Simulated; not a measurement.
input.yaml

```yaml
crystal:
  periodic: [false, false, false]
  atoms:
    - { symbol: Al, position_ang: [-0.0533, -0.3317, -0.2988] }
    - { symbol: S, position_ang: [2.4566, 0.4766, -0.3679] }
    - { symbol: C, position_ang: [-0.0862, -2.1899, 0.3773] }
    - { symbol: C, position_ang: [-0.9634, 0.6543, -1.7594] }
    - { symbol: H, position_ang: [1.0416, 0.7976, 0.6971] }
    - { symbol: C, position_ang: [-0.0247, 0.9906, 1.5744] }
    - { symbol: H, position_ang: [2.082, 1.4816, -1.1498] }
    - { symbol: H, position_ang: [0.8877, -2.4468, 0.8146] }
    - { symbol: H, position_ang: [-0.8409, -2.384, 1.1489] }
    - { symbol: H, position_ang: [-0.2682, -2.9143, -0.4255] }
    - { symbol: H, position_ang: [-0.5165, 0.4496, -2.7385] }
    - { symbol: H, position_ang: [-0.9146, 1.7414, -1.6189] }
    - { symbol: H, position_ang: [-2.0235, 0.3964, -1.8503] }
    - { symbol: H, position_ang: [-0.0639, 0.1882, 2.3119] }
    - { symbol: H, position_ang: [0.3242, 1.8926, 2.0739] }
    - { symbol: H, position_ang: [-1.0368, 1.198, 1.211] }
basis:
  gaussian: { orbitals: def2-SVP }
hamiltonian:
  xc: blyp
relax:
  f_tol: 0.15
  max_steps: 25
  restrain:
    - { distance: [0, 5], at: 1.97, k: 30.0 }
    - { distance: [4, 1], at: 1.36, k: 30.0 }
    - { distance: [0, 1], at: 3.56, k: 30.0 }
    - { distance: [4, 5], at: 2.37, k: 30.0 }
```

Launched with:

```bash
$ dft run input.yaml --threads 4 --pin off --max-ram 5120MiB --backend cpu --events-out ev --progress --plain --runs-dir out
```

Hardware: 4 threads of Arm Neoverse N1, on a shared host.

Task: Roughly how long does this run take, and how much memory?

Result: 32 s, with a peak of 0.19 GiB, for 11 ionic steps.
